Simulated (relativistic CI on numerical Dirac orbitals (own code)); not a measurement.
Radial Dirac CI calculation of Db.

Command:

```sh
python run_levels.py task.json out
```

Input:

```
atom Db  Z=105  charge=0  electrons=105
nucleus A=268  rms_radius_fm=5.3640
hamiltonian dirac-coulomb  breit=on  qed=on  c_scale=1
orbitals kli  potential=per-configuration
slater_scale 1
correlation none
mixing on
grid step=0.0125 r_max=323.6
scf mixing=0.4 start=green max_iterations=150 tolerance=2e-08 node_fill=0.05
configurations
  [Rn] 5f14 6d3 7s2
  [Rn] 5f14 6d2 7s2 7p
end
```

Output:

```
SCF 1: [Rn] 5f14 6d3 7s2
 iter      energy (Ha)   residual   last orbital (Ha)
    1    -39676.650440   2.48e+00     -0.49499
    2    -39703.373169   1.08e+00     -0.26686
    3    -39706.179069   5.70e-01     -0.31833
    4    -39707.134386   7.49e-02     -0.35384
    5    -39707.157170   1.20e-02     -0.35761
    6    -39707.159298   3.52e-03     -0.35899
    7    -39707.160444   2.95e-03     -0.35995
    8    -39707.160339   2.21e-03     -0.35987
    9    -39707.160031   4.65e-05     -0.35957
   10    -39707.160021   1.09e-05     -0.35960
   11    -39707.160022   1.05e-06     -0.35960
   12    -39707.160022   2.67e-08     -0.35960
   13    -39707.160022   1.69e-08     -0.35960
SCF 2: [Rn] 5f14 6d2 7s2 7p
 iter      energy (Ha)   residual   last orbital (Ha)
    1    -39677.586649   2.47e+00     -0.15777
    2    -39703.339147   1.09e+00     -0.11685
    3    -39706.211909   5.45e-01     -0.12997
    4    -39707.096333   6.48e-02     -0.14033
    5    -39707.108109   1.27e-02     -0.13802
    6    -39707.114446   7.38e-03     -0.13887
    7    -39707.112380   4.20e-03     -0.13842
    8    -39707.113631   1.43e-03     -0.13850
    9    -39707.113454   4.33e-04     -0.13846
   10    -39707.113369   3.53e-06     -0.13845
   11    -39707.113368   5.25e-07     -0.13845
   12    -39707.113368   1.63e-08     -0.13845
orbital energies (Ha): 5f5/2 -1.0491  5f7/2 -0.9288  6s -3.1840  6p1/2 -2.1334  6p3/2 -1.2997  7s -0.3596  6d3/2 -0.2557  6d5/2 -0.2155
configuration averages (Ha): Dirac-Coulomb, Breit, QED
  6d3                         -39707.160022   61.776639   44.597678
  6d2 7p                      -39707.113368   61.777230   44.598111
levels: no., configuration, term, J, E (cm-1), weight
   1 6d3                    4F   3/2              0.0  0.89
   2 6d2 7p                 4G*  5/2             54.7  0.69
   3 6d3                    4F   5/2           2782.5  0.96
   4 6d3                    4F   7/2           5611.9  0.89
   5 6d2 7p                 4G*  7/2           7761.5  0.83
   6 6d3                    4F   9/2           7873.5  0.65
   7 6d2 7p                 4F*  3/2           9046.3  0.58
   8 6d3                    4P   3/2           9099.2  0.52
   9 6d3                    4P   1/2          10022.6  0.76
  10 6d2 7p                 2D*  5/2          10601.1  0.30
  11 6d3                    2G   7/2          12661.4  0.88
  12 6d3                    2H   9/2          13189.8  0.60
  13 6d2 7p                 4G*  9/2          14474.9  0.59
  14 6d3                    4P   5/2          14612.1  0.92
lowest total energy -39600.859911 Ha
end: converged
```

Against the reference input this run has: nuclear radius 5.364 fm. The reference run ends at -39591.946737 Ha with Breit and QED terms. With a changed speed of light or nuclear radius the levels are not those of the real ion, and the QED model is not rescaled.

With so few configurations and no correlation, terms lie too far apart (by 10 to 50 % or more near neutrality), their order can be wrong, and levels of other configurations are missing. Terms and fine structure of an open d or f shell near neutrality can be off by tens of per cent either way.

Run time about 0.44 s of CPU on one thread of Neoverse-V1 (shared host).
